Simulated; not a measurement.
ZrCp(SMe)3 (C8H14S3Zr), relaxed as a singlet with RKS PBE-D4/def2-SVP, starting from the GFN2-xTB geometry. Force threshold 0.03 eV/Å.

In the def2 sets Zr takes a core potential; there is no spin–orbit coupling. The relaxation made no stability test and no search for a lower SCF solution.

Start:

```xyz
26

Zr    0.138    0.151    0.067
C    -1.395   -1.774    0.280
C    -0.317   -2.195   -0.535
C    -0.363   -1.454   -1.742
C    -1.469   -0.575   -1.672
C    -2.103   -0.767   -0.421
H    -1.690   -2.222    1.224
H     0.346   -3.030   -0.333
H     0.272   -1.618   -2.607
H    -1.840    0.053   -2.475
H    -3.045   -0.318   -0.120
S     2.547   -0.114   -0.343
C     2.846   -1.006    1.226
H     2.838   -0.291    2.052
H     3.825   -1.479    1.160
H     2.073   -1.768    1.378
S     0.067    0.383    2.510
C    -1.444    1.414    2.511
H    -1.284    2.302    1.892
H    -1.638    1.715    3.539
H    -2.289    0.827    2.140
S    -0.273    2.463   -0.648
C     0.883    2.338   -2.062
H     1.909    2.299   -1.687
H     0.751    3.226   -2.679
H     0.657    1.441   -2.652
```

```csv
step,energy (eV),largest force component (eV/Å),SCF passes
1,-42274.4307,1.526,24
2,-42274.6511,0.647,27
3,-42274.7070,0.209,21
4,-42274.7109,0.073,22
5,-42274.7125,0.037,22
6,-42274.7183,0.226,24
7,-42274.7232,0.391,22
8,-42274.7386,0.336,22
9,-42274.7715,0.312,25
10,-42274.8016,0.469,27
11,-42274.8549,0.507,24
12,-42274.9090,0.433,25
13,-42274.9335,0.387,24
14,-42274.9567,0.268,22
15,-42274.9665,0.099,21
16,-42274.9693,0.019,22
17,-42274.9699,0.042,22
18,-42274.9702,0.025,22
```

Force components are those of the run's own axes.

End:

```csv
atom,x (Å),y (Å),z (Å)
Zr1,0.3830,0.4996,0.1757
C2,-1.1294,-1.5148,0.3945
C3,-0.0533,-1.8883,-0.4630
C4,-0.1634,-1.1222,-1.6657
C5,-1.3025,-0.2747,-1.5481
C6,-1.8947,-0.5107,-0.2710
H7,-1.3243,-1.9166,1.3969
H8,0.7133,-2.6420,-0.2484
H9,0.5211,-1.1774,-2.5223
H10,-1.6618,0.4395,-2.2987
H11,-2.7865,-0.0092,0.1244
S12,2.7516,-0.0080,0.5184
C13,2.8841,-1.6043,1.4224
H14,3.8188,-1.5761,2.0168
H15,2.9471,-2.4491,0.7070
H16,2.0323,-1.7573,2.1137
S17,-0.2317,1.1540,2.4528
C18,-2.0420,1.1187,2.7539
H19,-2.5771,1.7782,2.0445
H20,-2.2196,1.4868,3.7826
H21,-2.4383,0.0872,2.6756
S22,0.5403,2.6132,-1.0461
C23,0.7673,2.3476,-2.8492
H24,1.8295,2.5302,-3.1027
H25,0.1377,3.0740,-3.3989
H26,0.4983,1.3218,-3.1652
```

By distances, no bond broke or formed. The bond that changes most is Zr1–C6, from 2.47 to 2.53 Å (atoms count from 1).

The force fell under the threshold at step 16, but the optimiser went on. No frequencies were taken in this run, so the end may be a saddle point.

Run time 37 s (2 threads of AMD EPYC 7R13 on a shared host and a share (18 GiB) of an NVIDIA H100 80GB HBM3), peak host memory 0.97 GiB.
